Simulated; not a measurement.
Reactions of C3H7BSi (`C=CB1C[SiH2]1`).

Computed with an electronic-structure code on PBE0-D4/def2-TZVP structures; ΔE is electronic, products minus reactants. CBS: MP2 limit from def2 TZ/QZ plus the TZ coupled-cluster correction, frozen cores. This one scheme is used for every species. DFT in def2-TZVPP. For Se outer-core shells are correlated without core-valence functions, which leaves a few kJ/mol of doubt a bond. Scalar relativity is left out up to krypton. Each species was taken in one conformer, which may not be the lowest.

```tsv
reaction	MP2/CBS(def2) (kJ/mol)	PBE0-D4 (kJ/mol)	CCSD(T)/CBS(def2) (kJ/mol)
`C=CB1C[SiH2]1` + `C=NC` → `C/N=C\B1C[SiH2]1` + `C=C`	25	23	23
`C=CB1C[SiH2]1` + `CO[SiH2]N` → `COB1C[SiH2]1` + `C=C[SiH2]N`	7	-5	1
`C=CB1C[SiH2]1` + `F[Si](F)(F)[SeH]` → `C=C[Se][Si](F)(F)F` + `B1C[SiH2]1`	62	67	63
`C=CB1C[SiH2]1` + `O[Si](O)(O)O` → `C=CO[Si](O)(O)O` + `B1C[SiH2]1`	101	90	94
```

Largest T1 diagnostic: 0.014, for `COB1C[SiH2]1`.

Wall-clock times of runs on species here: PBE0-D4/def2-TZVP vibrational analysis (6 runs), 12 s to 5.3 min each. They ran on 2 to 4 threads of AMD EPYC 7R13 or Arm Neoverse V2 (where recorded). Some shared hosts; development build.
